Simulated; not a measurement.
# Molecular dynamics of C$_{3}$H$_{8}$Si$_{2}$

Input file:

```yaml
crystal:
  periodic: [false, false, false]
  atoms:
    - { symbol: Si, position_ang: [-2.050841, 0.85785, 0.294357] }
    - { symbol: C, position_ang: [-0.364478, 0.143713, 0.051962] }
    - { symbol: C, position_ang: [-0.017781, -1.124338, -0.246576] }
    - { symbol: C, position_ang: [1.518179, -1.168036, -0.332939] }
    - { symbol: Si, position_ang: [1.419152, 0.668812, 0.079223] }
    - { symbol: H, position_ang: [-2.173162, 1.411125, 1.623301] }
    - { symbol: H, position_ang: [-2.283471, 1.923622, -0.652835] }
    - { symbol: H, position_ang: [-3.062375, -0.156729, 0.115013] }
    - { symbol: H, position_ang: [-0.675506, -1.99256, -0.40612] }
    - { symbol: H, position_ang: [1.897645, -1.443949, -1.325847] }
    - { symbol: H, position_ang: [1.983917, -1.829126, 0.410092] }
    - { symbol: H, position_ang: [1.972014, 1.083169, 1.350831] }
    - { symbol: H, position_ang: [1.857208, 1.591747, -0.945762] }
magnetization:
  spin_polarized: true
basis:
  gaussian: { orbitals: STO-3G }
hamiltonian:
  xc: pbe0
  dispersion: d4
md:
  timestep: 0.5
  n_steps: 128
  ensemble: nve
  temperature: 1500.0
  initial_velocities: maxwell_boltzmann
  seed: 533680
```

Launched with:

```bash
$ dft run input.yaml --threads 1 --pin off --max-ram 2048MiB --backend cpu --events-out ev --progress --plain --runs-dir out
```

It starts from a relaxed structure.

Output, in part (step lines, the closing report, with atoms numbered from 0):

```
md step     0: t =     0.00 fs  T =  1500.0 K  F+E_penalty+E_count = -18765.10706418 eV  E_kin = 2.132790 eV  conserved = -18762.97427420 eV  (25 SCF iters)
[... lines left out ...]
Total energy: -18763.99649516 eV, -689.5641525034 hartree
Atom 0 at    -2.012396     0.867773     0.347853 Å, force     0.968639    -2.541223    -2.505032 eV/Å
Atom 1 at    -0.325778     0.059843    -0.054856 Å, force    -2.966067     1.057349    -0.110885 eV/Å
Atom 2 at    -0.018129    -1.224061    -0.350302 Å, force    -0.628538     2.444036     1.462420 eV/Å
Atom 3 at     1.485770    -1.154170    -0.256404 Å, force     2.687053    -1.518549    -0.710201 eV/Å
Atom 4 at     1.387768     0.727337     0.047041 Å, force    -1.342291    -2.189920    -0.551435 eV/Å
Atom 5 at    -2.139895     0.992234     1.711160 Å, force    -0.410084     0.196539     2.054836 eV/Å
Atom 6 at    -1.974031     2.124307    -0.247112 Å, force    -0.110628     1.516694    -0.467787 eV/Å
Atom 7 at    -3.128200     0.127575    -0.272370 Å, force     0.520258     0.319697     0.576485 eV/Å
Atom 8 at    -0.731183    -2.020264    -0.137599 Å, force     0.241487    -0.934399    -0.870827 eV/Å
Atom 9 at     2.127157    -1.704297    -1.037928 Å, force    -0.985219     1.084535     1.217428 eV/Å
Atom 10 at     1.742127    -1.516638     0.737917 Å, force     0.610605    -0.940463     0.217710 eV/Å
Atom 11 at     1.595429     1.106351     1.403567 Å, force     0.733528     0.441717     0.370270 eV/Å
Atom 12 at     1.757318     1.593355    -0.986020 Å, force     0.681256     1.063986    -0.682983 eV/Å
Dipole moment:     0.159298     0.140737     0.126580 e Å
```

The steps, from the saved trajectory:

```json
{"time (fs)": "0.0", "T (K)": "1500", "potential energy less start (eV)": "0.000", "conserved less start (meV/atom)": "0.00"}
{"time (fs)": "2.0", "T (K)": "1124", "potential energy less start (eV)": "0.541", "conserved less start (meV/atom)": "0.50"}
{"time (fs)": "4.0", "T (K)": "810", "potential energy less start (eV)": "0.987", "conserved less start (meV/atom)": "0.48"}
{"time (fs)": "6.0", "T (K)": "613", "potential energy less start (eV)": "1.265", "conserved less start (meV/atom)": "0.29"}
{"time (fs)": "8.0", "T (K)": "284", "potential energy less start (eV)": "1.738", "conserved less start (meV/atom)": "0.73"}
{"time (fs)": "10.0", "T (K)": "444", "potential energy less start (eV)": "1.508", "conserved less start (meV/atom)": "0.47"}
{"time (fs)": "12.0", "T (K)": "740", "potential energy less start (eV)": "1.085", "conserved less start (meV/atom)": "0.35"}
{"time (fs)": "14.0", "T (K)": "863", "potential energy less start (eV)": "0.910", "conserved less start (meV/atom)": "0.37"}
{"time (fs)": "16.0", "T (K)": "903", "potential energy less start (eV)": "0.854", "conserved less start (meV/atom)": "0.45"}
{"time (fs)": "18.0", "T (K)": "975", "potential energy less start (eV)": "0.750", "conserved less start (meV/atom)": "0.28"}
{"time (fs)": "20.0", "T (K)": "752", "potential energy less start (eV)": "1.069", "conserved less start (meV/atom)": "0.42"}
{"time (fs)": "22.0", "T (K)": "522", "potential energy less start (eV)": "1.399", "conserved less start (meV/atom)": "0.66"}
{"time (fs)": "24.0", "T (K)": "697", "potential energy less start (eV)": "1.146", "conserved less start (meV/atom)": "0.36"}
{"time (fs)": "26.0", "T (K)": "757", "potential energy less start (eV)": "1.061", "conserved less start (meV/atom)": "0.35"}
{"time (fs)": "28.0", "T (K)": "738", "potential energy less start (eV)": "1.091", "conserved less start (meV/atom)": "0.58"}
{"time (fs)": "30.0", "T (K)": "929", "potential energy less start (eV)": "0.815", "conserved less start (meV/atom)": "0.23"}
{"time (fs)": "32.0", "T (K)": "821", "potential energy less start (eV)": "0.971", "conserved less start (meV/atom)": "0.44"}
{"time (fs)": "34.0", "T (K)": "705", "potential energy less start (eV)": "1.137", "conserved less start (meV/atom)": "0.50"}
{"time (fs)": "36.0", "T (K)": "734", "potential energy less start (eV)": "1.094", "conserved less start (meV/atom)": "0.41"}
{"time (fs)": "38.0", "T (K)": "708", "potential energy less start (eV)": "1.129", "conserved less start (meV/atom)": "0.26"}
{"time (fs)": "40.0", "T (K)": "486", "potential energy less start (eV)": "1.450", "conserved less start (meV/atom)": "0.66"}
{"time (fs)": "42.0", "T (K)": "632", "potential energy less start (eV)": "1.239", "conserved less start (meV/atom)": "0.37"}
{"time (fs)": "44.0", "T (K)": "751", "potential energy less start (eV)": "1.069", "conserved less start (meV/atom)": "0.32"}
{"time (fs)": "46.0", "T (K)": "680", "potential energy less start (eV)": "1.173", "conserved less start (meV/atom)": "0.57"}
{"time (fs)": "48.0", "T (K)": "818", "potential energy less start (eV)": "0.973", "conserved less start (meV/atom)": "0.34"}
{"time (fs)": "50.0", "T (K)": "836", "potential energy less start (eV)": "0.949", "conserved less start (meV/atom)": "0.29"}
{"time (fs)": "52.0", "T (K)": "632", "potential energy less start (eV)": "1.241", "conserved less start (meV/atom)": "0.55"}
{"time (fs)": "54.0", "T (K)": "677", "potential energy less start (eV)": "1.176", "conserved less start (meV/atom)": "0.44"}
{"time (fs)": "56.0", "T (K)": "817", "potential energy less start (eV)": "0.975", "conserved less start (meV/atom)": "0.34"}
{"time (fs)": "58.0", "T (K)": "772", "potential energy less start (eV)": "1.041", "conserved less start (meV/atom)": "0.43"}
{"time (fs)": "60.0", "T (K)": "769", "potential energy less start (eV)": "1.046", "conserved less start (meV/atom)": "0.55"}
{"time (fs)": "62.0", "T (K)": "928", "potential energy less start (eV)": "0.816", "conserved less start (meV/atom)": "0.21"}
{"time (fs)": "64.0", "T (K)": "723", "potential energy less start (eV)": "1.111", "conserved less start (meV/atom)": "0.43"}
```

The run went to its last step. The conserved energy stayed within 0.73 meV per atom of its start (net change 0.43 meV per atom), so the integration is sound. The temperature averaged 0.49 of the 1500 K drawn at the start: a run that starts near a minimum puts about half its kinetic energy into the potential. A run of 0.064 ps of so small a system gives no equilibrium averages. Limits of this set-up: minimal basis.

The same pairs are bonded in the first frame and the last. Pairs count as bonded within 1.25 times the sum of covalent radii (0.12 Å more for H–H).

Last frame:

```xyz
13
Properties=species:S:1:pos:R:3
Si -2.012 0.868 0.348
C -0.326 0.060 -0.055
C -0.018 -1.224 -0.350
C 1.486 -1.154 -0.256
Si 1.388 0.727 0.047
H -2.140 0.992 1.711
H -1.974 2.124 -0.247
H -3.128 0.128 -0.272
H -0.731 -2.020 -0.138
H 2.127 -1.704 -1.038
H 1.742 -1.517 0.738
H 1.595 1.106 1.404
H 1.757 1.593 -0.986
```

The run took 11 min on 1 CPU thread of a shared host.
